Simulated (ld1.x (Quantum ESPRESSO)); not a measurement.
**berkelium (Bk): PAW pseudisation with PBE, scalar-relativistic reference atom.**

berkelium, PAW, made with ld1.x (Quantum ESPRESSO) 7.5 (PBE, scalar-relativistic). Core [Xe] 4f14 5d10, reference 5f8.5 6s2 6p6 6d0.5 7s2 7p0. Waves: 6s (bound): rcut 1.70, rcutus 2.20 bohr; 7s (bound): rcut 1.70, rcutus 2.20 bohr; 6p (bound): rcut 2.75, rcutus 3.15 bohr; 7p (bound, empty): rcut 2.75, rcutus 3.15 bohr; 6d (bound): rcut 3.45, rcutus 4.00 bohr; 6d channel at 2 Ry: rcut 3.45, rcutus 4.00 bohr; 5f (bound): rcut 1.20, rcutus 1.30 bohr; 5f channel at 3.7 Ry: rcut 1.20, rcutus 1.30 bohr. Local part: all-electron potential smoothed inside 3.25 bohr (lloc = -2). Core correction: Bessel-smoothed model core inside 1.00 bohr. Augmentation charge: BESSEL, radius 1.05 bohr.

All-electron outer shells of the reference configuration (PBE, scalar-relativistic, ld1.x):

```
shell  level (eV)  outermost node (bohr)  outermost maximum (bohr)
   5p     -254.93                   0.37                      0.64
   5d     -123.88                   0.39                      0.71
   6s      -56.32                   0.70                      1.21
   6p      -25.20                   0.80                      1.46
   5f       -5.59                   0.39                      0.89
   7s       -4.32                   1.58                      3.24
   6d       -1.43                   0.96                      2.31
   7p       -1.03                   2.05                      4.89
```

**Question.** Estimate the cutoffs (Ry, on a coarse ladder) from which the occupation-weighted sum of valence levels, in a spherical-Bessel basis at the reference potential, stays within 10 and 1 mRy of its value at 400 Ry.

**Answer.** 120 Ry and 200 Ry.

**Question.** Does the potential have ghost states?

**Answer.** No extra level below or beside the all-electron valence levels (s, p, d, f tested).

**Question.** Is the overlap operator S = 1 + Σ q|β⟩⟨β| positive definite (Bessel basis up to 400 Ry)?

**Answer.** Yes: its lowest eigenvalue is 0.07 (p channel).

**Question.** Which valence shell sets the plane-wave cutoff?

**Answer.** 5f: its level needs 120 Ry to come within 1 mRy, against 18 Ry for 7s.

Its largest configuration-test error is +4.7 meV (5f9 6s2 6p6 6d0 7s2 7p0). Test run stopped at test 3 of 7 (negative rho).

Cost: the run behind this took 2.8 s on one thread (processor not recorded).
